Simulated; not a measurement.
Input (PBE0/def2-QZVPP): A basis named .json is the Basis Set Exchange file of that set.

Input:
```yaml
crystal:
  periodic: [false, false, false]
  atoms:
    - {symbol: B, position_ang: [-0.79352937, 0.07341225, -0.00687668]}
    - {symbol: N, position_ang: [0.75829670, -0.18305443, 0.03438040]}
    - {symbol: H, position_ang: [-1.31063212, -0.66990919, -0.85355781]}
    - {symbol: H, position_ang: [-1.11257612, 1.25287133, -0.29288637]}
    - {symbol: H, position_ang: [-1.28302308, -0.18833522, 1.10157951]}
    - {symbol: H, position_ang: [1.19392406, 0.45212424, 0.69991940]}
    - {symbol: H, position_ang: [1.17187716, 0.06756860, -0.86133418]}
basis:
  gaussian:
    orbitals: def2-QZVPP.json
hamiltonian:
  xc: {name: PBE0}
total_charge: -1
```

End of the output:

```
WARN dft: RAYON_NUM_THREADS=1 ignored (pool sized by the plan → 1); use --threads N
Functional definition: PBE0
integrals: 0.10 GiB planned
694 factors; their error is unknown
mean field: 1.23 GiB planned
mean field evaluation 1: about -2244.6776 eV, gradient 2.6e1 eV
mean field evaluation 2: about -2243.8161 eV, gradient 3.3e1 eV
mean field evaluation 4: about -2246.5483 eV, gradient 1.4e0 eV
mean field evaluation 8: about -2246.5526 eV, gradient 2.2e-1 eV
mean field evaluation 16: about -2246.5527 eV, gradient 1.4e-5 eV
mean field -2246.55268442 eV, -82.5592883843 hartree, gradient 1.4e-5 eV, S^2 0.000000; 0 other end points of the search recorded, 0 dependent functions left out
reference -2246.55271778 eV, -82.5592896103 hartree; 9, 9 occupied and 255, 255 virtual orbitals, 694 factors
Total energy: -2246.55271778 eV, -82.5592896103 hartree
```
